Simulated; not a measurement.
One change: `CO[Si](C)(O)F` becomes `CO[Si](C)(O)Br`.

PBE0-D4/def2-TZVP geometries, multiplicity 1. Each molecule was computed in one conformer, which needn't be the lowest.

Scalar relativity is left out up to krypton.

```tsv
property	`CO[Si](C)(O)F`
size of the dipole moment (PBE/def2-TZVPP) / D	1.37
HOMO energy (B3LYP/def2-TZVPP) / eV	-8.23
LUMO energy (PBE0/def2-TZVPP) / eV	0.89
size of the dipole moment (ωB97M-V/def2-TZVPP) / D	1.46
HOMO energy (PBE0/def2-TZVPP) / eV	-8.46
HOMO–LUMO gap (ωB97M-V/def2-TZVPP) / eV	13.20
```

Problem. What does the change do to each property? (An estimate is asked.)

Solution. Computed: 
```json
{"property": "size of the dipole moment (PBE/def2-TZVPP) / D", "`CO[Si](C)(O)Br`": "1.44", "shift": "0.07"}
{"property": "HOMO energy (B3LYP/def2-TZVPP) / eV", "`CO[Si](C)(O)Br`": "-8.01", "shift": "0.22"}
{"property": "LUMO energy (PBE0/def2-TZVPP) / eV", "`CO[Si](C)(O)Br`": "0.78", "shift": "-0.11"}
{"property": "size of the dipole moment (ωB97M-V/def2-TZVPP) / D", "`CO[Si](C)(O)Br`": "1.51", "shift": "0.05"}
{"property": "HOMO energy (PBE0/def2-TZVPP) / eV", "`CO[Si](C)(O)Br`": "-8.29", "shift": "0.17"}
{"property": "HOMO–LUMO gap (ωB97M-V/def2-TZVPP) / eV", "`CO[Si](C)(O)Br`": "12.80", "shift": "-0.40"}
```

With PBE0 the HOMO rises by 0.17 eV and the LUMO falls by 0.11 eV, so the gap narrows by about 0.28 eV. PBE moves the HOMO by -0.02 eV and ωB97M-V by 0.32 eV. Dipoles are sizes alone; their direction can turn.

B3LYP here is the variant with VWN-RPA as its local correlation; programs differ in this.

Spin–orbit coupling is left out; it splits and shifts lone-pair levels of the heavy atoms by tenths of an eV.

Positive LUMOs are unbound, so they and the gaps depend on the basis.

Wall-clock times of runs on species here (13 atoms): PBE0-D4/def2-TZVPP single point (2 runs), 1.9 to 5.5 s each; wB97M-V/def2-TZVPP single point (2 runs), 2.8 to 6 s each; PBE0-D4/def2-TZVP relaxation (2 runs), 18 to 51 s each. They ran on one NVIDIA H100 GPU, with 2 threads of AMD EPYC 7R13. The hosts and some GPUs were shared, so the times are rough. The program was a development build.
